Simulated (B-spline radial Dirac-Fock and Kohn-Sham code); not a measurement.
## X-ray lines that fill the L1 vacancy in Db⁵⁺

System: Db⁵⁺, configuration [Rn] 5f14 (predicted ground configuration).

Input of the calculation (task.json; shells as n, l, electrons):

```json
{"items": [{
  "Z": 105,
  "q": 5,
  "cfg": [[1, 0, 2], [2, 0, 2], [2, 1, 6], [3, 0, 2], [3, 1, 6], [3, 2, 10], [4, 0, 2], [4, 1, 6], [4, 2, 10], [4, 3, 14], [5, 0, 2], [5, 1, 6], [5, 2, 10], [5, 3, 14], [6, 0, 2], [6, 1, 6]],
  "A": 268,
  "rrms": 5.9599,
  "do": ["binding", "quiet", "decay"],
  "holes": ["K", "L1", "L2", "L3", "M1", "M2", "M3", "M4", "M5", "N1", "N2", "N3", "N4", "N5", "N6", "N7"]
}]}
```

Command: `python xray_run.py task.json out`

Method: one-electron (LDA, Dirac) transition rates at Dirac-Fock energies. Computed with an atomic code on a B-spline grid.

| line | multipole | energy (eV) | rate (s⁻¹) | share (%) |
| --- | --- | --- | --- | --- |
| L1-L3 | E1 | 8494.3 | 8.87e+14 | 11.8 |
| Lβ4 (L1-M2) | E1 | 23897.9 | 2.79e+15 | 37.1 |
| Lβ3 (L1-M3) | E1 | 25691.5 | 1.56e+15 | 20.6 |
| L1-M4 | E2 | 26404.9 | 1.71e+14 | 2.26 |
| L1-M5 | E2 | 26731.8 | 2.51e+14 | 3.33 |
| Lγ2 (L1-N2) | E1 | 29751.0 | 7.80e+14 | 10.4 |
| Lγ3 (L1-N3) | E1 | 30252.3 | 5.48e+14 | 7.27 |
| L1-N4 | E2 | 30595.6 | 3.23e+13 | 0.429 |
| L1-N5 | E2 | 30681.8 | 5.23e+13 | 0.694 |
| L1-N6 | E3 | 31134.8 | 8.81e+11 | 0.0117 |
| L1-N7 | E3 | 31158.7 | 1.05e+12 | 0.0140 |
| L1-O2 | E1 | 31407.8 | 2.16e+14 | 2.86 |
| Lγ4 (L1-O3) | E1 | 31540.7 | 1.56e+14 | 2.07 |
| L1-O4 | E2 | 31681.1 | 6.99e+12 | 0.0927 |
| L1-O5 | E2 | 31700.9 | 1.14e+13 | 0.152 |
| L1-P2 | E1 | 31832.7 | 4.17e+13 | 0.553 |
| L1-P3 | E1 | 31858.0 | 2.81e+13 | 0.372 |

The listed lines hold 100.0 % of the radiative rate. The radiative width is 4.96 eV in the length form and 5.01 eV in the velocity form; the two differ because the transition energies are not eigenvalue differences of the potential that gave the orbitals.
